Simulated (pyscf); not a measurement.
Optimised with ωB97X-D3(BJ)/def2-SVP in PySCF.

**Question.** What is the homolytic dissociation enthalpy (298 K, ωB97M-D3(BJ)/def2-TZVP) of the C–O bond of `[F][C]([F])([O][SiH3])[O][SiH3]`, to F–C•(F)–O–SiH₃ + •O–SiH₃?

**Answer.** C–O to F–C•(F)–O–SiH₃ + •O–SiH₃: 4.82 eV. The 7 functionals that were run give +4.47 (PBE) to +4.93 eV (M06-2X). F–C(F)(O–SiH₃)–O–SiH₃ lies 1.53 eV over its isomer F–CH(F)–O–SiH₂–O–SiH₃, and others may lie lower still (electronic energy, ωB97M-D3(BJ)). •O–SiH₃ lies 1.08 eV over its isomer HO–SiH₂•, and others may lie lower still (electronic energy, ωB97M-D3(BJ)). Other isomers of F–C•(F)–O–SiH₃ were not searched in full and may lie lower.
